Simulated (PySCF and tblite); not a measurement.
Results of a calculation; reference values are marked as such.
**Conformers and averaged properties: C₇H₁₄Ge, numbered as in [GeH3:1][CH:2]1[CH2:3][CH2:4][CH:5]=[CH:6][CH2:7][CH2:8]1**

Geometries GFN2-xTB; weights from B3LYP-D3(BJ)/def2-SVP (IEF-PCM, acetone) energies and GFN2-xTB thermal corrections, with symmetry numbers and mirror pairs. Conformers within 3 kcal/mol (GFN2-xTB free energy) were kept, 6 at most. GIAO shieldings: B97-2/pcSseg-1 (IEF-PCM, acetone). Shifts are against TMS (¹H), TMS (¹³C) at the same level; of two unlike H on one atom, a is the less shielded. Run with PySCF (density fitting) and tblite.

The 7-ring runs over atoms 2–3–4–5–6–7–8. Of a mirror pair one member is shown.

| conformer | shape | symmetry | E(GFN2) kcal/mol | E(DFT) kcal/mol | G(298.15 K) kcal/mol | weight % | dipole D |
| --- | --- | --- | --- | --- | --- | --- | --- |
| 1 | 7-ring puckered (ring torsions 78, -62, 0, 62, -78, 66, -66°) | Cs | 0.14 | 0.00 | 0.00 | 70.9 | 0.95 |
| 2 | 7-ring puckered (ring torsions -82, 31, 4, 32, -82, 44, 44°) | C1 (pair) | 1.19 | 1.02 | 0.76 | 19.8 | 1.01 |
| 3 | 7-ring puckered (ring torsions -78, 62, 0, -62, 78, -65, 65°) | Cs | 0.00 | 0.91 | 1.21 | 9.2 | 0.99 |

Weights (%) against temperature:

```tsv
T (K)	1	2	3	S(mix) cal/mol/K
250	76.8	15.6	7.6	1.58
273.15	73.8	17.7	8.4	1.71
298.15	70.9	19.8	9.2	1.83
323.15	68.4	21.7	9.9	1.93
373.15	64.1	24.9	11.1	2.08
```

Averaged shifts at 298.15 K. ¹H: 6.34 (H5/H6, 2H), 3.27 (H1, 3H), 2.41 (H4a/H7a, 2H), 2.37 (H4b/H7b, 2H), 1.92 (H3a/H8a, 2H), 1.92 (H2, 1H), 1.41 (H3b/H8b, 2H) ppm. ¹³C: 140.4 (C5/C6), 36.5 (C2), 34.2 (C3/C8), 33.7 (C4/C7) ppm.

Coordinates of conformer 1 (Å):

```xyz
22

Ge    2.854   -0.049    0.078
C     0.901    0.186    0.385
C     0.243   -1.184    0.520
C    -1.221   -1.133    0.970
C    -2.154   -0.767   -0.145
C    -2.117    0.388   -0.789
C    -1.136    1.482   -0.487
C     0.316    1.053   -0.726
H     3.130   -0.774   -1.202
H     3.506   -0.844    1.168
H     3.575    1.261   -0.009
H     0.777    0.720    1.335
H     0.810   -1.762    1.257
H     0.308   -1.714   -0.434
H    -1.502   -2.111    1.367
H    -1.314   -0.405    1.783
H    -2.884   -1.514   -0.427
H    -2.816    0.576   -1.592
H    -1.357    2.346   -1.116
H    -1.242    1.794    0.557
H     0.380    0.517   -1.678
H     0.931    1.955   -0.815
```

Coordinates of conformer 2 (Å):

```xyz
22

Ge    2.661   -0.061    0.361
C     0.919   -0.488   -0.500
C     0.255    0.755   -1.091
C    -0.462    1.611   -0.050
C    -1.833    1.103    0.288
C    -2.245   -0.155    0.286
C    -1.418   -1.381    0.031
C     0.030   -1.228    0.496
H     3.602    0.617   -0.588
H     3.345   -1.299    0.855
H     2.526    0.837    1.552
H     1.137   -1.167   -1.333
H    -0.468    0.466   -1.857
H     1.023    1.360   -1.585
H     0.151    1.676    0.857
H    -0.565    2.629   -0.435
H    -2.550    1.877    0.535
H    -3.285   -0.353    0.514
H    -1.877   -2.215    0.569
H    -1.442   -1.639   -1.033
H     0.025   -0.705    1.457
H     0.462   -2.218    0.670
```

Spin–orbit effects of the heavy atoms on shieldings are missing. Shifts are unscaled: against experiment ¹³C can be off by 15 ppm or more and ¹H by 0.8 ppm.

Search and properties took 3.4 min on 1 thread of Arm Neoverse V1 (shared host) (rough), launched as `OMP_NUM_THREADS=1 python ens_run.py task.json out`.
